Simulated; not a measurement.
Values are calculated unless marked as measured or tabulated.
Question: Code: a radial shooting solver on a logarithmic mesh with Libxc functionals. Model: scalar-relativistic Kohn-Sham, LDA (Slater exchange, Perdew-Wang correlation), spin-unpolarised, spherical densities, finite nucleus; Fermi nuclear charge, rms radius of each element as measured or else 0.836 A^(1/3) + 0.57 fm. Response by self-consistent Sternheimer equations with the Hartree and adiabatic LDA kernel, the relativistic mass of each level held fixed and spin-orbit coupling left out. For heavy and open-shell atoms this level of theory can miss by tens of per cent. Rank Pt+, Ta+, Db, In+, Ce3+, Fr+, Pb, V, Ra+, Ba2+ (NIST ground configurations) by static dipole polarisability, largest first.

Answer: Ra+ 92.58, Db 80.23, V 79.32, Pb 71.14, Ta+ 40.23, In+ 22.77, Fr+ 20.50, Pt+ 16.14, Ba2+ 10.71, Ce3+ 7.620 bohr^3.

Time and hardware: 10 timed runs behind this took 0.33 to 3.4 s of wall time each (median 0.78 s), on one thread (processor not recorded).
